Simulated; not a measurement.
## ClGeH4OSi: structure from calculated spectroscopic constants

These gas-phase data were calculated for one isomer of ClGeH4OSi at BLYP-D3(BJ)/def2-SVP (harmonic, unscaled wavenumbers; equilibrium rotational constants with average atomic masses):

- rotational constants: 3.873, 1.36, 1.072 GHz
- all wavenumbers above 1500 cm⁻¹: 3678, 2144, 2024, 1983

Candidates:

(1) `O[Si@H](Cl)[GeH2]`, a doublet
(2) `Cl[SiH2][O][GeH2]`, a doublet
(3) `[SiH3][O][GeH][Cl]`, a doublet
(4) `Cl[SiH][O][GeH3]`, a doublet

Question: Which structure fits?

Answer: Candidate (1). The band at 3678 cm⁻¹ lies where the O–H stretch is expected; (2), (3), (4) have no mode between 3300 and 4000 cm⁻¹.

The same quantities for all candidates:

```
     rotational constants (GHz)  wavenumbers above 1500 cm⁻¹  E above the lowest, BLYP-D3(BJ)/def2-SVP (kcal/mol)
(1)          3.873, 1.36, 1.072       3678, 2144, 2024, 1983                                                  7.8
(2)        5.374, 1.201, 0.9999       2197, 2186, 1968, 1896                                                  0.0
(3)          3.81, 1.699, 1.208       2184, 2170, 2161, 1809                                                  0.8
(4)          5.376, 1.22, 1.016       2098, 2085, 2068, 2028                                                  6.7
```

Harmonic stretches to hydrogen usually lie a few per cent above observed fundamentals. Each candidate is one conformer. Open shells are spin-unrestricted. Programs: an electronic-structure code.

Time and hardware: 8 timed runs behind this (inputs of 8 atoms) needed 26 to 70 s of wall time each (median 42 s), on 2 threads of Intel Xeon 6975P-C (Granite Rapids). Launch command: `dft run input.yaml --threads 2 --pin off --max-ram 4350MiB --events-out events.jsonl --progress --plain --runs-dir runs`. The hosts were shared with other jobs. The program was a development build.
